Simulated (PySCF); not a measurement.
Geometry (Å), X unknown:
```csv
atom,x,y,z
X1,0.07,-0.39,-0.92
N2,0.06,-0.48,1.04
C3,0.04,-0.52,2.20
C4,0.03,-0.57,3.64
H5,-0.01,-1.62,3.98
H6,-0.86,-0.05,4.03
H7,0.93,-0.09,4.05
O8,0.10,-0.41,-2.86
C9,-0.03,0.76,-3.59
H10,-0.99,1.30,-3.42
H11,-0.01,0.50,-4.67
H12,0.79,1.49,-3.42
```

Total charge 0, multiplicity 1, PBE0-D3(BJ)/def2-SVP geometry.

GIAO shieldings of the other atoms, PBE0, x2c-TZVPall-2c with free s on X and pcSseg-1 elsewhere, two-component X2C with screened spin–orbit coupling, gas phase (PySCF).

```
      atoms  spin-free (ppm)  with spin–orbit (ppm)
         O8            324.9                  318.5
         N2             44.3                   43.0
         C3             73.7                   71.3
         C4            182.4                  181.8
         C9            122.9                  122.4
   H5/H6/H7            29.13                  29.50
H10/H11/H12            27.34                  27.39
```

The difference holds spin–orbit coupling.

**Question.** What is X, and roughly what is its own shielding with spin–orbit coupling?

**Answer.** X is gold (Au); σ = 12108 ppm at X1. The compound is Au(NCMe)(OMe) (CC#[N]->[Au][O]C, C$_{3}$H$_{6}$AuNO).

Timing: of two timed runs behind this (inputs of 12 atoms), the shorter took 81 s of wall time and the longer 5.6 min, on one thread of Arm Neoverse V2. The hosts were shared with other jobs.
